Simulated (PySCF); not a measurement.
Compound: C7H14SSi.
Atom-mapped SMILES: `[SiH3:1][S:2][C@@H:3]1[CH2:4][C@H:5]2[CH2:6][CH2:7][CH2:8][C@@H:9]12` (hydrogens: H10, H11, H12 on Si1; H13 on C3; H14, H15 on C4; H16 on C5; H17, H18 on C6; H19, H20 on C7; H21, H22 on C8; H23 on C9)

Method used: PBE0-D3(BJ)/def2-SVP geometry optimisation, gas phase (PySCF).

(1) List the bond lengths, angles and torsions at this level.

Results:

(1) 
```tsv
bond	length (Å)	order
Si1–S2	2.139	single
S2–C3	1.826	single
C3–C4	1.540	single
C4–C5	1.544	single
C5–C6	1.530	single
C6–C7	1.531	single
C7–C8	1.531	single
C8–C9	1.526	single
C3–C9	1.547	single
C5–C9	1.560	single
Si1–H10, Si1–H11, Si1–H12	1.494	single
C3–H13	1.102	single
C4–H14	1.101	single
C4–H15	1.099	single
C5–H16	1.099	single
C6–H17	1.102	single
C6–H18	1.103	single
C7–H19	1.104	single
C7–H20	1.100	single
C8–H21	1.103	single
C8–H22	1.102	single
C9–H23	1.099	single
```

Bonds in one row agree within 0.01 Å and their mean is given. Orders are formal, as drawn. A selection of angles:
```tsv
angle	degrees
S2–Si1–H10	106.6
S2–Si1–H11	111.8
H10–Si1–H11	109.7
H11–Si1–H12	107.8
Si1–S2–C3	98.7
S2–C3–C4	113.5
S2–C3–C9	117.4
S2–C3–H13	108.3
C4–C3–C9	90.4
C4–C3–H13	113.5
C9–C3–H13	113.1
C3–C4–C5	90.2
C3–C4–H14	114.9
C3–C4–H15	113.2
C5–C4–H14	115.9
C5–C4–H15	113.6
H14–C4–H15	108.3
C4–C5–C6	116.5
C4–C5–C9	89.7
C4–C5–H16	114.0
C6–C5–C9	105.6
C6–C5–H16	112.5
C9–C5–H16	116.5
C5–C6–C7	105.0
C5–C6–H17	112.8
C5–C6–H18	109.2
C7–C6–H17	113.4
C7–C6–H18	109.3
H17–C6–H18	107.0
C6–C7–C8	103.5
C6–C7–H19	110.3
C6–C7–H20	113.1
C8–C7–H19	110.1
C8–C7–H20	113.3
H19–C7–H20	106.6
C7–C8–C9	104.1
C7–C8–H21	109.9
C7–C8–H22	113.5
C9–C8–H21	109.4
C9–C8–H22	112.8
H21–C8–H22	107.2
C8–C9–H23	113.9
C3–C9–C8	115.1
C3–C9–C5	89.4
```

Dihedral angles: Si1–S2–C3–C4 176° (antiperiplanar); S2–C3–C4–C5 -124° (anticlinal); C3–C4–C5–C6 -103° (anticlinal); C4–C5–C6–C7 76° (synclinal); C5–C6–C7–C8 37° (synclinal); C6–C7–C8–C9 -38° (synclinal); C7–C8–C9–C3 -72° (synclinal); S2–C3–C9–C8 -131° (anticlinal); C4–C5–C9–C8 -120° (anticlinal).

The 5-membered ring C5–C6–C7–C8–C9 has internal angles of 103.5° to 106.4° (sum 525°, against 540° for a flat polygon); it is puckered, 0.17 Å rms from its mean plane, widest ring torsion 38°. Of the pairs four or more bonds apart, C3···H19 is among the closest relative to their van der Waals radii: 2.88 Å, 99 % of the sum of Bondi's values. The 8 C–C bonds span 1.526 Å (C8–C9, drawn single) to 1.560 Å (C5–C9, drawn single), a spread of 0.034 Å. Si1 (SiH3 silicon) is tetrahedral (angles from 106.6° to 111.8°). The 4-membered ring C3–C4–C5–C9 has internal angles of 89.4° to 90.4° (sum 360°, against 360° for a flat polygon); it is almost planar, 0.03 Å rms from its mean plane, widest ring torsion 4°.

Point group: C1 (no symmetry element, even within 0.4 Å). No frequency check. The numbers are those of one conformer.

Cost: the PBE0-D3(BJ)/def2-SVP geometry optimisation behind this (23 atoms in its input) needed 2.2 min of wall time on one thread of Arm Neoverse V2, with a peak memory of 1 GiB. The host was shared with other jobs.
